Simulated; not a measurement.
`B[Si](Cl)(Cl)Cl`. Charge 0, multiplicity 1.

```csv
atom,x (Å),y (Å),z (Å)
B1,-0.034,0.476,-1.185
Si2,0.068,-0.314,0.646
Cl3,-0.454,-2.285,0.732
Cl4,-1.298,0.780,1.714
Cl5,1.898,-0.125,1.531
H6,-0.828,0.056,-1.970
H7,0.648,1.412,-1.468
```

(1) List the harmonic frequencies (cm⁻¹, unscaled) at PBE0-D4/def2-TZVP. (An estimate is asked.)

(2) Is this a minimum?

(3) Give the ideal-gas thermochemistry at 298.15 K and 1 bar (rigid rotor, harmonic oscillator; point group Cs, symmetry number 1).

(4) And at 400, 500, 600, 800 and 1000 K?

(5) Rotational constants (cm⁻¹)?

Answers

(1) The calculation gave: 87, 109, 166, 180, 192, 227, 439, 566, 577, 673, 697, 902, 1155, 2610, 2712.

(2) Yes, all 15 modes are real.

(3) Zero-point energy 67.5 kJ/mol; H(298) − E = 89.8 kJ/mol; entropy 369.4 J/(mol·K), of which translation 171.1, rotation 120.5, vibration 77.8; G(298) − E = -20.3 kJ/mol. Modes under 100 cm⁻¹ are hindered rotations or soft bends, so the harmonic entropy is rough.

(4) 
| T (K) | H − E (kJ/mol) | S (J/mol/K) | G − E (kJ/mol) |
| --- | --- | --- | --- |
| 400 | 101.2 | 402.2 | -59.7 |
| 500 | 113.3 | 429.0 | -101.3 |
| 600 | 125.9 | 452.1 | -145.3 |
| 800 | 152.5 | 490.3 | -239.7 |
| 1000 | 180.3 | 521.3 | -341.0 |

(5) 0.05867, 0.05771, 0.04286.

Wall-clock times of runs on this molecule (7 atoms): PBE0-D4/def2-TZVP relaxation, 20 s; PBE0-D4/def2-TZVP vibrational analysis, 64 s. They ran on 4 threads of Intel Xeon Platinum 8581C. The hosts were shared with other jobs. The program was a development build.
